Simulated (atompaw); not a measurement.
**Cutoff test, nitrogen (N), PAW (atompaw)**

atompaw 4.2.0.5 input, output lines left out:

```
N 7
GGA-PBE loggrid 1500 logderivrange -4 5 226
2 2 0 0 0 0
2 1 2.5
0 0 0
c
v
v
1
2.25 2.00 1.85 1.45
y
-1.5
n
y
2.15
n
custom rrkj gramschmidtortho gaussian
2 -0.5 ultrasoft
2.25
2.25
2.25
2.25
```

The pseudo-atom Hamiltonian at the reference potential is diagonalised in spherical Bessel functions j_l(qr) that vanish at 20 bohr, with q² up to the cutoff. All-electron valence levels (Ry): 2s -1.8444, 2p -0.9885.

**Question.** How do the lowest levels (Ry) of each channel move with the cutoff, and are there ghosts?

**Answer.**

| cutoff (Ry) | s #1 | p #1 | d #1 | d #2 | f #1 | Σ f·Δε (mRy) |
| --- | --- | --- | --- | --- | --- | --- |
| 8 | -1.8417 | -0.8613 | -0.0136 | 0.0708 | 0.0421 | 323.5 |
| 10 | -1.8440 | -0.9573 | -0.0136 | 0.0708 | 0.0421 | 78.9 |
| 12 | -1.8443 | -0.9830 | -0.0136 | 0.0707 | 0.0421 | 14.0 |
| 18 | -1.8444 | -0.9882 | -0.0137 | 0.0707 | 0.0421 | 0.7 |
| 21 | -1.8444 | -0.9883 | -0.0137 | 0.0707 | 0.0421 | 0.5 |
| 25 | -1.8444 | -0.9884 | -0.0137 | 0.0707 | 0.0421 | 0.2 |
| 400 | -1.8444 | -0.9885 | -0.0137 | 0.0707 | 0.0421 | 0.0 |

Result: no extra level below or beside the all-electron valence levels (s, p, d, f tested); 10 mRy is reached at 15 Ry and 1 mRy at 18 Ry.

Time and hardware: the atompaw run behind this took 0.17 s on one thread (processor not recorded).
